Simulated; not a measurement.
Species: Mg III. Configuration: [Ne].

All-electron calculation, scalar-relativistic Kohn-Sham, PBE, spin-polarised, spherical densities, finite nucleus; Fermi nuclear charge, rms radius 3.057 fm. Program: a radial shooting solver on a logarithmic mesh with Libxc functionals.

Energy parts (eV):
total: -5426.904
kinetic: 5433.880
electron-nucleus: -12818.721
Hartree: 2392.041
exchange-correlation: -434.104

Orbitals (lengths in bohr, moments of r in powers of bohr):
[
 {"orbital": "1s", "occ.": "2", "eigenvalue (eV)": "-1280.209", "<1/r>": "11.63", "<r^2>": "0.02299", "<r>": "0.1306", "<r^4>": "0.001374"},
 {"orbital": "2s", "occ.": "2", "eigenvalue (eV)": "-99.9683", "<1/r>": "2.105", "<r^2>": "0.5809", "<r>": "0.6949", "<r^4>": "0.6422"},
 {"orbital": "2p", "occ.": "6", "eigenvalue (eV)": "-66.7054", "<1/r>": "1.965", "<r^2>": "0.5982", "<r>": "0.6837", "<r^4>": "0.8346"}
]

The highest occupied level is 2p at -66.705 eV. Summed over all electrons, <r^2> = 4.797 bohr^2, which gives a Langevin (diamagnetic) susceptibility term of -3.8 x 10^-6 cm^3/mol.

Run time: the calculation behind this took 0.1 s of wall time on one thread (processor not recorded).
